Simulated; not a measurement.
Relaxation of C2H5BClF (10 atoms, charge 0, multiplicity 1), to a largest force component of 0.015 eV/Å in at most 40 steps.

Computed with an electronic-structure code, RKS PBE-D4/STO-3G.

```xyz
10
Properties=species:S:1:pos:R:3
C -0.901 -0.449 0.961
B 0.435 0.074 0.344
Cl 1.829 0.392 1.462
C 0.687 0.285 -1.227
F 0.508 -0.975 -1.860
H -1.330 0.380 1.653
H -1.665 -0.551 0.141
H -0.766 -1.344 1.484
H 1.757 0.514 -1.325
H 0.058 1.001 -1.629
```

Where does it end, and by what steps?

The run converged. The force dipped under the threshold on the way, but the program's further checks kept it going. Limits of this set-up: minimal basis. After 15 steps the energy has fallen by 1.155 eV; F5 moved furthest, 0.83 Å. Joined: B2–F5.

| step | energy less start (eV) | largest force component (eV/Å) | accepted |
| --- | --- | --- | --- |
| 0 | 0.0000 | 3.869 | yes |
| 1 | -0.4422 | 0.682 | yes |
| 2 | -0.4618 | 0.298 | yes |
| 3 | -0.4697 | 0.173 | yes |
| 4 | -0.4738 | 0.256 | yes |
| 5 | -0.5206 | 0.563 | yes |
| 6 | -0.6348 | 0.877 | yes |
| 7 | -0.8583 | 1.364 | yes |
| 8 | -1.0612 | 1.180 | yes |
| 9 | -1.1418 | 0.377 | yes |
| 10 | -1.1504 | 0.213 | yes |
| 11 | -1.1537 | 0.040 | yes |
| 12 | -1.1540 | 0.013 | yes |
| 13 | -1.1543 | 0.021 | yes |
| 14 | -1.1545 | 0.009 | yes |
| 15 | -1.1545 | 0.009 | yes |

```xyz
10
Properties=species:S:1:pos:R:3
C -0.933 -0.395 0.879
B 0.496 -0.085 0.263
Cl 1.952 -0.128 1.366
C 0.689 0.540 -1.179
F 0.798 -0.967 -1.078
H -1.246 0.444 1.531
H -1.711 -0.514 0.102
H -0.930 -1.305 1.505
H 1.662 0.944 -1.539
H -0.165 0.794 -1.846
```

Whether the end is a true minimum wasn't checked by a vibrational analysis.

Run time: 13 s on 1 thread of AMD EPYC 9R45 96-Core Processor (Zen 5) (shared host), peak memory 0.16 GiB.
